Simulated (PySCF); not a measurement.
Telling isomers of C8H14Si apart by NMR

Calculated, not measured (PySCF 2.14): geometry: GFN2-xTB, σ from GIAO-PBE0/pcSseg-1. Non-relativistic Hamiltonian, rapidly exchanging positions averaged, in vacuum, one conformer.

δ = σ(ref) − σ, references computed at the same level: 1H and 13C against TMS. Where no couplings were computed, multiplicities follow the n + 1 count of equivalent neighbours, and m marks all less simple cases (inequivalent or close neighbours, rings, F or P nearby). Shifts are as computed. Against solution values, carbons near 30 ppm lie about +3 ppm off and those near 130 ppm about +5 ppm. Of 1309 compounds with measured shifts, 239 miss one by over three times the rms of a fit or turn the order of signals round; such compounds aren't used in these exercises.

(1) Tabulate the signals of `C=C[C@@H]1[SiH2]C[C@H]1C(=C)C`, `CCC1=C[SiH2][C@H]2C[C@@H]1C2`, `C=C(C)[C@@]1(C2CC2)C[SiH2]1` and their relative energies.

(2) What is the quickest way to tell CCC1=C[SiH2][C@H]2C[C@@H]1C2 from C=C(C)[C@@]1(C2CC2)C[SiH2]1?

(3) What is the quickest way to tell C=C[C@@H]1[SiH2]C[C@H]1C(=C)C from C=C(C)[C@@]1(C2CC2)C[SiH2]1?

(4) What is the quickest way to tell C=C[C@@H]1[SiH2]C[C@H]1C(=C)C from CCC1=C[SiH2][C@H]2C[C@@H]1C2?

## Answers

(1) 
```tsv
SMILES	carbon types	δC	δH	E rel. (kcal/mol)
C=C[C@@H]1[SiH2]C[C@H]1C(=C)C	1×C 3×CH 3×CH2 1×CH3	171.0, 151.7, 115.5, 113.8, 49.1, 47.5, 29.5, 16.9	6.33 (m, 1H), 5.35 (m, 1H), 5.33 (m, 1H), 4.94 (m, 1H), 4.94 (m, 1H), 4.87 (m, 1H), 4.51 (m, 1H), 2.68 (m, 1H), 2.49 (m, 1H), 1.98 (s, 3H), 1.94 (m, 1H), 1.41 (m, 1H)	22.7
CCC1=C[SiH2][C@H]2C[C@@H]1C2	1×C 3×CH 3×CH2 1×CH3	187.5, 111.9, 42.0, 39.8, 36.8, 16.7, 16.4	5.47 (t, 1H), 4.54 (m, 2H), 2.66 (m, 2H), 2.42 (m, 1H), 2.19 (q, 2H), 1.81 (m, 1H), 1.69 (m, 2H), 1.05 (t, 3H)	0.0
C=C(C)[C@@]1(C2CC2)C[SiH2]1	2×C 1×CH 4×CH2 1×CH3	157.0, 114.8, 36.0, 25.7, 21.7, 13.9, 9.6, 2.5	5.60 (br s, 1H), 5.28 (br s, 1H), 2.52 (m, 1H), 2.48 (m, 1H), 1.68 (s, 3H), 1.41 (m, 1H), 1.24 (m, 1H), 0.92 (m, 1H), 0.85 (m, 1H), 0.27 (m, 1H), 0.23 (m, 1H), -0.40 (m, 1H)	37.0
```

Energies are electronic energies at PBE0/pcSseg-1 on these geometries, without zero-point or thermal terms, each for the one conformer computed, which needn't be the lowest.

(2) Count the carbon signals: 7 against 8. The first has an alkene CH at 111.9 ppm, the second a terminal =CH2 carbon at 114.8 ppm. Their most deshielded carbons lie at 187.5 and 157.0 ppm.

(3) Both give the same number of carbon signals, but DEPT or the intensities differ. The first has an alkene CH at 151.7 ppm, the second a three-membered-ring carbon (C) at 36.0 ppm. Their most deshielded carbons lie at 171.0 and 157.0 ppm. In the proton spectra the most deshielded non-exchanging signals are 6.33 (m, 1H) and 5.60 (br s, 1H).

(4) Count the carbon signals: 8 against 7. The first has a terminal =CH2 carbon at 115.5 ppm, the second an alkene CH at 111.9 ppm. Their most deshielded carbons lie at 171.0 and 187.5 ppm. In the proton spectra the most deshielded non-exchanging signals are 6.33 (m, 1H) and 5.47 (t, 1H).

Cost: 3 timed runs behind this (PBE0/pcSseg-1 NMR shielding; inputs of 23 atoms) took 95 s to 2.4 min of wall time each, on one thread of Arm Neoverse N1 or Intel Xeon at 2.5 GHz. The hosts were shared with other jobs, which can slow a run.
